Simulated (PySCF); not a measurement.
Computed with delta-SCF UKS SCAN, pcX-2 on the ionised atom, pcseg-1 elsewhere, spin-free X2C (PySCF 2.14.0). Geometries: GFN2-xTB; isolated species, one conformer each. Values against the vacuum level.

(1) Rank by computed C 1s binding energy, lowest first.
A. Carbon in `CN(C)C`
B. C4 in `[NH2:1][c:2]1[n:3][cH:4][cH:5][s:6]1`
C. C1 in `[CH2:1]=[C:2]([CH3:3])[O:4][SiH-:5][OH:6]`
D. C5 in `[NH2:1][C:2](=[O:3])[C@H:4]1[CH2:5][S:6]1`
E. C1 in `[CH3:1][CH:2]([CH3:3])[NH2:4]`

(2) Rank by computed N 1s binding energy, lowest first.
A. N3 in `[NH2:1][c:2]1[n:3][cH:4][cH:5][s:6]1`
B. Nitrogen in `CN(C)C`
C. Nitrogen in `NC(=O)[C@H]1CS1`

Results:

(1) C (284.66 eV), E (290.35 eV), B (290.91 eV), A (291.20 eV), D (292.01 eV).

From the lowest up, the atoms are bonded to: C (double bond) and 2 H in a species of charge -1 (284.66); C and 3 H (290.35); N (aromatic in the SMILES), C (aromatic in the SMILES) and H (290.91); N and 3 H (291.20); S, C and 2 H (292.01).

(2) A (404.18 eV), B (404.65 eV), C (406.04 eV).

From the lowest up, the atoms are bonded to: 2 C (aromatic in the SMILES) (404.18); 3 C (404.65); C and 2 H (406.04).

The basis sets have no added diffuse functions, a weakness for anions.

Cost: 5 timed runs behind this (inputs of 10 to 13 atoms) took 5.1 to 96 s of wall time each (median 27 s), on one thread of Arm Neoverse N1 (where recorded). Some hosts were shared with other jobs, which can slow a run.
